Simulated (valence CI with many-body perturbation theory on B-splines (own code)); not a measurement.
**Md95+: electric-dipole lines**

Level of theory: valence CI with perturbative core correlation (CI+MBPT): four valence electrons over a frozen Dirac-Fock core [He], a basis of 11 s, 11 p, 10 d, 8 f, 5 g, 2 h functions for each j, with the one-electron correlation potential Σ1 (screened to all orders), the two-electron term Σ2, the three-electron term Σ3, Breit, model QED; selected single and double excitations, second order for the rest, scaled by the run's own slope (own B-spline code, finite nucleus).

The last digits are not significant, and no measured levels were compared; by estimate large intervals hold to a few tenths of a per cent, small ones and those within an open d or f shell to about a per cent. Among the levels kept, up to 1000 cm⁻¹ of a level comes from second order outside the variational space, and about a tenth of that is noise between levels of different J, which matters for small intervals.

Lines 201 to 250 of 560 in falling wavelength, among levels below 2472.0 Ry, chosen from the strongest by gf and those to the six lowest levels. Wavelengths and rates use the calculated energies. Electric multipoles are in the length gauge with retardation, E1 and E2 with the static RPA response of the core. Weak lines are less certain than strong ones. Lines between different terms over intervals too small for the method are left out, as are lines whose strength nearly cancels. The highest levels of a list are the least certain.

Levels are named by their leading jj configuration (3d3/2^4 stands for four electrons in 3d with j = 3/2), which in mixed levels can hold well under half, so a name can repeat and another be missing. Letters in brackets count levels of one name in rising energy.

| λ vac (nm) | Upper | Lower | A (s⁻¹) | S (a.u.) with core polarisation | S without |
| --- | --- | --- | --- | --- | --- |
| 0.1977 | (2s 2p1/2^2 4f7/2) J=4 | (2s 2p1/2^2 3d5/2) J=3 | 1.14e+15 | 3.93e-02 | 3.93e-02 |
| 0.1976 | (2s 2p1/2^2 4f7/2) J=3 | (2s 2p1/2^2 3d5/2) J=3 | 5.83e+13 | 1.55e-03 | 1.55e-03 |
| 0.1960 | (2s^2 2p1/2 4f7/2) J=3 | (2s 2p1/2^2 3p3/2) J=2 | 8.38e+13 | 2.18e-03 | 2.18e-03 |
| 0.1906 | (2s 2p1/2^2 4d3/2) J=1 | (2s 2p1/2^2 3p3/2) J=1 | 8.87e+13 | 9.09e-04 | 9.09e-04 |
| 0.1901 | (2s^2 2p1/2 4d3/2) J=2 | (2s^2 2p1/2 3p3/2) J=2 | 9.49e+13 | 1.61e-03 | 1.61e-03 |
| 0.1901 | (2s 2p1/2^2 4d3/2) J=2 | (2s 2p1/2^2 3p3/2) J=2 | 9.05e+13 | 1.53e-03 | 1.53e-03 |
| 0.1899 | (2s^2 2p1/2 4d3/2) J=1 | (2s^2 2p1/2 3p3/2) J=1 | 8.75e+13 | 8.87e-04 | 8.87e-04 |
| 0.1878 | (2s^2 2p1/2 4f5/2) J=2 | (2s^2 2p1/2 3d3/2) J=1 | 9.78e+14 | 1.60e-02 | 1.60e-02 |
| 0.1874 | (2s 2p1/2^2 4f5/2) J=3 | (2s 2p1/2^2 3d3/2) J=2 | 1.10e+15 | 2.51e-02 | 2.51e-02 |
| 0.1874 | (2s 2p1/2^2 4f5/2) J=2 | (2s 2p1/2^2 3d3/2) J=2 | 1.29e+14 | 2.09e-03 | 2.09e-03 |
| 0.1873 | (2s 2p1/2^2 4f5/2) J=2 | (2s 2p1/2^2 3d3/2) J=1 | 1.04e+15 | 1.68e-02 | 1.68e-02 |
| 0.1870 | (2s^2 2p1/2 4f5/2) J=3 | (2s^2 2p1/2 3d3/2) J=2 | 1.09e+15 | 2.45e-02 | 2.45e-02 |
| 0.1870 | (2s^2 2p1/2 4f5/2) J=2 | (2s^2 2p1/2 3d3/2) J=2 | 1.09e+14 | 1.77e-03 | 1.77e-03 |
| 0.1865 | (2s 2p1/2^2 4d5/2) J=3 | (2s^2 2p1/2 3d5/2) J=2 | 4.70e+13 | 1.05e-03 | 1.05e-03 |
| 0.1861 | (2s 2p1/2 2p3/2 3d3/2) J=2 [d] | (2s 2p1/2^2 3p3/2) J=1 | 6.24e+13 | 9.93e-04 | 9.92e-04 |
| 0.1850 | (2s 2p1/2^2 4d5/2) J=2 | (2s 2p1/2^2 3p3/2) J=1 | 4.59e+14 | 7.17e-03 | 7.17e-03 |
| 0.1849 | (2s 2p1/2^2 4d5/2) J=3 | (2s 2p1/2^2 3p3/2) J=2 | 5.37e+14 | 1.17e-02 | 1.17e-02 |
| 0.1849 | (2s^2 2p1/2 4d5/2) J=2 | (2s^2 2p1/2 3p3/2) J=1 | 5.21e+14 | 8.12e-03 | 8.12e-03 |
| 0.1848 | (2s^2 2p1/2 4d5/2) J=2 | (2s^2 2p1/2 3p3/2) J=2 | 5.86e+13 | 9.13e-04 | 9.13e-04 |
| 0.1847 | (2s^2 2p1/2 4d5/2) J=3 | (2s^2 2p1/2 3p3/2) J=2 | 5.68e+14 | 1.24e-02 | 1.24e-02 |
| 0.1845 | (2s 2p1/2^2 4d5/2) J=2 | (2s 2p1/2^2 3p3/2) J=2 | 4.54e+13 | 7.04e-04 | 7.04e-04 |
| 0.1804 | (2s 2p1/2 2p3/2^2) J=2 [a] | (2s^2 2p1/2 2p3/2) J=2 | 1.20e+12 | 1.74e-05 | 1.74e-05 |
| 0.1800 | (2s 2p1/2 2p3/2^2) J=2 [a] | (2s^2 2p1/2 2p3/2) J=1 | 8.50e+13 | 1.22e-03 | 1.22e-03 |
| 0.1792 | (2s 2p1/2 2p3/2^2) J=3 | (2s^2 2p1/2 2p3/2) J=2 | 8.27e+13 | 1.64e-03 | 1.65e-03 |
| 0.1777 | (2p1/2^2 2p3/2^2) J=2 | (2s 2p1/2^2 2p3/2) J=1 | 2.51e+14 | 3.48e-03 | 3.48e-03 |
| 0.1775 | (2s 2p3/2^3) J=2 | (2s^2 2p3/2^2) J=2 | 2.60e+14 | 3.58e-03 | 3.59e-03 |
| 0.1774 | (2p1/2 2p3/2^3) J=1 | (2s 2p1/2 2p3/2^2) J=1 [b] | 8.93e+13 | 7.38e-04 | 7.39e-04 |
| 0.1772 | (2p1/2 2p3/2^3) J=1 | (2s 2p1/2 2p3/2^2) J=2 [b] | 7.17e+13 | 5.90e-04 | 5.91e-04 |
| 0.1772 | (2p1/2 2p3/2^3) J=1 | (2s 2p1/2 2p3/2^2) J=1 [a] | 3.87e+14 | 3.18e-03 | 3.19e-03 |
| 0.1770 | (2p1/2 2p3/2^3) J=2 | (2s 2p1/2 2p3/2^2) J=1 [b] | 1.01e+14 | 1.39e-03 | 1.39e-03 |
| 0.1768 | (2p1/2 2p3/2^3) J=2 | (2s 2p1/2 2p3/2^2) J=2 [b] | 4.77e+14 | 6.52e-03 | 6.52e-03 |
| 0.1768 | (2p1/2^2 2p3/2 3s) J=1 | (2s 2p1/2^2 3s) J=0 | 1.83e+14 | 1.50e-03 | 1.50e-03 |
| 0.1768 | (2p1/2 2p3/2^3) J=2 | (2s 2p1/2 2p3/2^2) J=1 [a] | 7.41e+13 | 1.01e-03 | 1.01e-03 |
| 0.1766 | (2s 2p3/2^3) J=1 | (2s^2 2p3/2^2) J=0 | 1.71e+14 | 1.39e-03 | 1.39e-03 |
| 0.1765 | (2s 2p1/2 2p3/2 3p3/2) J=3 [c] | (2s^2 2p1/2 3p3/2) J=2 | 3.27e+14 | 6.22e-03 | 6.22e-03 |
| 0.1765 | (2s 2p1/2 2p3/2 3p3/2) J=2 [c] | (2s^2 2p1/2 3p3/2) J=1 | 3.23e+14 | 4.39e-03 | 4.39e-03 |
| 0.1765 | (2s 2p1/2 2p3/2 3d3/2) J=1 [c] | (2s^2 2p1/2 3d3/2) J=1 | 6.29e+13 | 5.12e-04 | 5.13e-04 |
| 0.1765 | (2p1/2^2 2p3/2 3p3/2) J=1 | (2s 2p1/2^2 3p3/2) J=1 | 1.73e+14 | 1.41e-03 | 1.41e-03 |
| 0.1765 | (2p1/2^2 2p3/2 3d5/2) J=2 | (2s 2p1/2^2 3d5/2) J=2 | 1.98e+14 | 2.68e-03 | 2.69e-03 |
| 0.1765 | (2s 2p1/2 2p3/2 3d5/2) J=4 [c] | (2s^2 2p1/2 3d5/2) J=3 | 3.80e+14 | 9.27e-03 | 9.28e-03 |
| 0.1764 | (2s 2p1/2 2p3/2 3d5/2) J=3 [c] | (2s^2 2p1/2 3d5/2) J=2 | 3.68e+14 | 6.98e-03 | 6.99e-03 |
| 0.1764 | (2p3/2^4) J=0 | (2s 2p3/2^3) J=1 | 1.05e+15 | 2.86e-03 | 2.86e-03 |
| 0.1764 | (2p1/2^2 2p3/2 3p3/2) J=3 | (2s 2p1/2^2 3p3/2) J=2 | 2.61e+14 | 4.95e-03 | 4.96e-03 |
| 0.1764 | (2p1/2^2 2p3/2 3d5/2) J=4 | (2s 2p1/2^2 3d5/2) J=3 | 2.82e+14 | 6.86e-03 | 6.87e-03 |
| 0.1763 | (2p1/2 2p3/2^3) J=1 | (2s 2p1/2 2p3/2^2) J=0 | 8.61e+13 | 6.99e-04 | 7.00e-04 |
| 0.1762 | (2s 2p1/2 2p3/2 3d3/2) J=2 [d] | (2s^2 2p1/2 3d3/2) J=1 | 3.72e+14 | 5.02e-03 | 5.02e-03 |
| 0.1762 | (2p1/2^2 2p3/2 3d3/2) J=2 | (2s 2p1/2^2 3d3/2) J=2 | 1.24e+14 | 1.67e-03 | 1.68e-03 |
| 0.1761 | (2s 2p1/2 2p3/2 3d3/2) J=2 [c] | (2s^2 2p1/2 3d3/2) J=2 | 3.53e+14 | 4.76e-03 | 4.76e-03 |
| 0.1761 | (2s 2p1/2 2p3/2 3p1/2) J=1 [b] | (2s^2 2p1/2 3p1/2) J=1 | 3.62e+14 | 2.93e-03 | 2.93e-03 |
| 0.1761 | (2s 2p1/2 2p3/2 3p1/2) J=2 [c] | (2s^2 2p1/2 3p1/2) J=1 | 3.31e+14 | 4.46e-03 | 4.46e-03 |

The calculation behind this took 76 s of wall time on one thread of AMD EPYC 7R43 (Zen 3). The host was shared with other jobs.
